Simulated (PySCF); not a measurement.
Mapped SMILES: `[F:1][CH2:2][C:3]#[C:4][C:5]1=[CH:6][CH2:7][SiH2:8]1`; H(Xn) means a hydrogen on atom n.

Computed data (PySCF): σ from GIAO-PBE0/pcSseg-1, GFN2-xTB structure. Fast rotation and ring inversion assumed for equivalent nuclei, one conformer, in vacuum, no relativistic terms.

Question: Predict the 2D correlation tables (HSQC, COSY, HMBC).

Answer: 

HSQC (one-bond C–H):
| δH | δC |
| --- | --- |
| 7.16 (H(C6)) | 163.1 (C6) |
| 5.55 (H(C2)) | 74.6 (C2) |
| 1.97 (H(C7)) | 19.2 (C7) |

COSY cross peaks (H two or three bonds apart, from the bond graph; peaks can be absent where the dihedral angle is near 90°):
| δH | δH |
| --- | --- |
| 7.16 (H(C6)) | 1.97 (H(C7)) |
| 5.09 (H(Si8)) | 1.97 (H(C7)) |

HMBC (two and three bonds, from the bond graph):
| δH | δC |
| --- | --- |
| 7.16 (H(C6)) | 133.9 (C5), 96.2 (C4), 19.2 (C7) |
| 5.55 (H(C2)) | 96.6 (C3), 96.2 (C4) |
| 5.09 (H(Si8)) | 163.1 (C6), 133.9 (C5), 96.2 (C4), 19.2 (C7) |
| 1.97 (H(C7)) | 163.1 (C6), 133.9 (C5) |

Chemical shifts δ = σref − σ; ¹H (31.72 ppm) and ¹³C (186.93 ppm) vs TMS, all at this level.

Shifts are as computed. Against solution values, carbons near 30 ppm lie about +3 ppm off and those near 130 ppm about +5 ppm. Of 1309 compounds with measured shifts, 239 miss one by over three times the rms of a fit or turn the order of signals round; such compounds aren't used in these exercises.

The PBE0/pcSseg-1 NMR shielding run behind this (15 atoms in its input) took 55 s of wall time on one thread of Arm Neoverse N1, with a peak memory of 0.8 GiB. The host was shared with other jobs, which can slow a run.
